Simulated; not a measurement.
Kinetic energies: the exact non-interacting value of the Kohn-Sham orbitals and orbital-free approximations, in hartree. Species: Ar3+ [Ne] 3s2 3p3; Cu18+ [Ne] 3s1; Cr [Ar] 3d5 4s1. Calculated with a radial shooting solver on a logarithmic mesh with Libxc functionals: non-relativistic Kohn-Sham, LDA (Slater exchange, Perdew-Wang correlation), spin-polarised, spherical densities, point nucleus. Every spin shell is full or empty, so the densities are truly spherical. Functionals are evaluated on that one density, not self-consistently.

| functional | Ar3+ | Cu18+ | Cr |
|---|---|---|---|
| exact | 521.972 | 1464.28 | 1040.86 |
| Thomas-Fermi | 484.85 | 1367.7 | 970.98 |
| TF + vW/9 | 519.01 | 1460.6 | 1032.6 |
| TF + vW/5 | 546.35 | 1534.9 | 1082.0 |
| LC94 | 522.70 | 1470.5 | 1040.5 |
| APBEK | 523.33 | 1471.8 | 1041.5 |
| revAPBEK | 525.10 | 1476.6 | 1044.4 |
| Perdew 92 | 519.08 | 1460.8 | 1032.8 |
| Thakkar | 521.40 | 1466.0 | 1036.7 |
| Pearson | 514.25 | 1447.4 | 1026.6 |
| LKT | 675.66 | 1886.7 | 1309.0 |
| DePristo-Kress | 522.26 | 1470.0 | 1039.8 |
| Ernzerhof | 522.11 | 1470.6 | 1037.4 |

Timing: 3 timed runs behind this took 0.22 to 0.36 s of wall time each, on one thread (processor not recorded).
